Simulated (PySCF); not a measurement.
Checking a proposed structure

A compound C8H14 gives the data below (simulated from a calculation) and was assigned the structure `C=C1CCC[C@H](C)C1`.

13C{1H} NMR (computed): δ 155.1 (CH), 118.2 (CH2), 49.7 (CH), 37.4 (CH2, 2C), 30.2 (CH2), 30.0 (CH2, 2C).

1H NMR (300 MHz, computed): δ 5.96 (m, 1H), 5.33 (m, 1H), 5.13 (m, 1H), 1.82 (m, 2H), 1.73 (m, 1H), 1.72 (m, 1H), 1.72 (m, 2H), 1.27 (m, 2H), 1.13 (m, 1H), 1.03 (m, 2H).

Calculated, not measured (PySCF): NMR shieldings at PBE0/pcSseg-1/GIAO, GFN2-xTB structure. One averaged value for each set of equivalent atoms, non-relativistic Hamiltonian, isolated molecule, single conformer.

δ = σ(ref) − σ, references computed at the same level: 1H, 13C vs TMS.

(1) Compare with the shifts computed for the proposed structure, pairing carbons in order of shift.

(2) Which isomer fits?

Results:

(1) Atom-mapped SMILES (the numbers label the heavy atoms): `[CH2:1]=[C:2]1[CH2:3][CH2:4][CH2:5][C@H:6]([CH3:7])[CH2:8]1`. Hydrogens are named by the atom that carries them.

```tsv
atom	computed for proposal	given list	difference
C2	158.5	155.1	+3.4
C1	112.8	118.2	-5.4
C8	48.2	49.7	-1.5
C6	39.8	37.4	+2.4
C3	39.6	37.4	+2.2
C5	38.9	30.2	+8.7
C4	32.7	30.0	+2.7
C7	25.3	30.0	-4.7
```

The rms difference is 4.5 ppm and the largest +8.7 ppm at C5 (sp3 CH2 in a ring). The proposal also would give 8 carbon signals, not 6. The carbon types in order of shift don't match either: C, CH2, CH2, CH, CH2, CH2, CH2, CH3 for the proposal against CH, CH2, CH, CH2, CH2, CH2, CH2, CH2 in the data. The proposal doesn't fit.

(2) `InChI=1S/C8H14/c1-2-8-6-4-3-5-7-8/h2,8H,1,3-7H2`.

- Carbon types of the structure: 2 × CH, 6 × CH2, which accounts for all hydrogens.
- δC 155.1: alkene CH; the olefinic region.
- δC 118.2: terminal =CH2 carbon; an sp2 carbon of a C=C bond.
- δC 49.7: allylic sp3 CH; saturated and bonded to C and H only.
- δH 1.72: hydrogen on an allylic sp3 CH; allylic position.

Other isomers checked: CC1=C[C@@H](C)CCC1 (rms 9.7 ppm); CCC=C1CC(C)C1 (rms 10.9 ppm).

This is the structure that produced the data.

Shifts are as computed. Against solution values, carbons near 30 ppm lie about +3 ppm off and those near 130 ppm about +5 ppm. Of 1211 compounds with measured shifts, 218 miss one by over three times the rms of a fit or turn the order of signals round; such compounds aren't used in these exercises. No couplings were computed; multiplicities are counted from neighbouring protons, with m where these are inequivalent, close in shift, in a saturated or five-membered ring or joined by F or P, and br s for small geminal =CH2 splittings.

Timing: 4 timed runs behind this (PBE0/pcSseg-1 NMR shielding; inputs of 22 atoms) took 33 to 78 s of wall time each, on one thread of Arm Neoverse N1 or Intel Xeon Platinum 8259CL (where recorded). Some hosts were shared with other jobs.
